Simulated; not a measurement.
Values are calculated unless marked as measured or tabulated.
Species: Tl2+. Configuration: [Xe] 4f14 5d10 6s0.5 7s0.5 (fractional occupations, a model configuration).

Level of theory: scalar-relativistic Kohn-Sham, LDA (Slater exchange, Perdew-Wang correlation), spin-polarised, spherical densities, point nucleus; open shells are filled with parallel spins first (spin-orbit coupling, left out, can overturn this in heavy ions) (a radial shooting solver on a logarithmic mesh with Libxc functionals).

Energy parts (hartree):
total: -20233.6827
kinetic: 22791.9930
electron-nucleus: -50418.3148
Hartree: 7759.4168
exchange-correlation: -366.7777

Orbitals (lengths in bohr, moments of r in powers of bohr; <r^-3> diverges for s and p1/2; r(90%) holds 90 % of the orbital's charge):
orbital,occ.,eigenvalue (hartree),<1/r>,r(90%),<r^4>,<r^-3>
1s up,1,-3145.441,99.46,0.0299,3.759e-07,-
1s down,1,-3145.440,99.46,0.0299,3.759e-07,-
2s up,1,-560.7098,23.34,0.107,0.00005454,-
2s down,1,-560.7095,23.34,0.107,0.00005454,-
2p up,3,-482.4786,20.59,0.102,0.00004492,28130
2p down,3,-482.4784,20.59,0.102,0.00004492,28130
3s up,1,-134.4027,8.648,0.261,0.001964,-
3s down,1,-134.4023,8.648,0.261,0.001964,-
3p up,3,-111.8940,7.846,0.268,0.002180,6494
3p down,3,-111.8936,7.846,0.268,0.002180,6494
3d up,5,-88.55609,7.373,0.252,0.001673,794.9
3d down,5,-88.55578,7.373,0.252,0.001673,794.9
4s up,1,-30.56144,3.721,0.562,0.04329,-
4s down,1,-30.56089,3.721,0.562,0.04329,-
4p up,3,-23.18253,3.348,0.606,0.05813,1588
4p down,3,-23.18191,3.348,0.606,0.05813,1588
4d up,5,-14.53804,3.008,0.656,0.07887,171.2
4d down,5,-14.53734,3.008,0.656,0.07886,171.2
4f up,7,-4.96509,2.605,0.745,0.1373,34.18
4f down,7,-4.96433,2.605,0.745,0.1372,34.19
5s up,1,-5.58555,1.555,1.25,1.070,-
5s down,1,-5.58415,1.555,1.25,1.068,-
5p up,3,-3.56322,1.325,1.46,1.959,288.5
5p down,3,-3.56096,1.326,1.45,1.951,288.8
5d up,5,-1.32435,0.9650,2.06,7.862,18.91
5d down,5,-1.31733,0.9685,2.05,7.703,19.06
6s up,0.5,-1.02899,0.5708,3.21,46.19,-
6s down,0,-1.01047,0.5728,3.21,45.66,-
6p up,0,-0.66825,0.4442,4.14,124.2,30.32
6p down,0,-0.64739,0.4456,4.12,123.1,30.57
6d up,0,-0.33744,0.2745,6.58,786.4,1.425
6d down,0,-0.31651,0.2714,6.71,847.8,1.380
7s up,0.5,-0.38179,0.2515,7.04,1078,-
7s down,0,-0.36164,0.2479,7.17,1154,-

The highest occupied level is 7s up at -10.389 eV. The configuration is held as typed, so some empty levels lie below it. Summed over all electrons, <r^2> = 54.82 bohr^2, which gives a Langevin (diamagnetic) susceptibility term of -43.4 x 10^-6 cm^3/mol. Spin moment in Bohr magnetons: 1. The density falls to 0.001 e/bohr^3 at r = 3.67 bohr.

Time and hardware: the run behind this took 0.45 s of wall time on one thread (processor not recorded).
